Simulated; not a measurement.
Reaction (substitution at a C–B bond): `C=C(O)B([SiH3])Cl` + `FCS` → `C=C(O)SCF` + `[SiH3]BCl`

Program: an electronic-structure code. Geometries: PBE0-D4/def2-TZVP. ΔE: electronic, gas phase. CBS: MP2 limit from def2 TZ/QZ plus the TZ coupled-cluster correction, frozen cores. This one scheme is used for every species. Functionals use def2-TZVPP. B3LYP here is the variant with VWN-RPA as its local correlation; programs differ in this. One conformer a species, not always the lowest.

```csv
level,ΔE (kJ/mol)
B3LYP,49.7
MP2/CBS(def2),49.7
```

**Question.** What does CCSD(T)/CBS give? (Best estimate.)

**Answer.** Computed: +51.7 kJ/mol. The listed levels differ from it by -2.0, -2.0 kJ/mol.

Largest T1 diagnostic among the species: 0.014.

CCSD(T)/CBS has its own doubt, a few kJ/mol and more with outer-core shells, so smaller differences from it don't rank the levels.

Wall-clock times of runs on species here: CCSD(T)/def2-TZVPP single point (4 runs), 2.2 s to 5.1 min each. They ran on 2 to 4 threads of various AMD EPYC, Arm Neoverse and Intel Xeon processors, plus one NVIDIA H100 GPU for one of the runs. Shared hosts and GPUs; development build.
